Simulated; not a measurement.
Consider the formal exchange of groups at the Se–C bond: `[SeH][CH]1[CH2][GeH2]1` + `CBC` → `CB(C)[SeH]` + `[CH2]1[CH2][GeH2]1`.

Gas-phase electronic energies from the program, PBE0-D4/def2-TZVP geometries. CCSD(T)/CBS adds triple-zeta CCSD(T) − MP2 to the extrapolated MP2 energy (def2 sets, frozen cores). For Ge, Se outer-core shells are correlated without core-valence functions, which leaves a few kJ/mol of doubt a bond. Scalar relativity is left out up to krypton. Each species was taken in one conformer, which may not be the lowest.

```tsv
species	CCSD(T)/CBS(def2) energy (Eh)
`[SeH][CH]1[CH2][GeH2]1`	-4556.47562
`CBC`	-105.11307
`CB(C)[SeH]`	-2505.86300
`[CH2]1[CH2][GeH2]1`	-2155.77534
```

Task: Work out ΔE.

Result: ΔE = (-2505.86300) + (-2155.77534) − (-4556.47562) − (-105.11307) = -0.04965 Eh = -31.2 kcal/mol.

Largest T1 diagnostic among the species: 0.011.

In def2-TZVPP, CCSD(T) changes the Hartree–Fock value by −1.4 kcal/mol (the triples alone add −0.2 kcal/mol) and MP2 changes it by −1.3 kcal/mol.

Wall-clock times of runs on species here: PBE0-D4/def2-TZVP vibrational analysis (3 runs), 88 s to 2.1 min each. They ran on 2 to 4 threads of Arm Neoverse V1 or Arm Neoverse V2 (where recorded). Some shared hosts; development build.
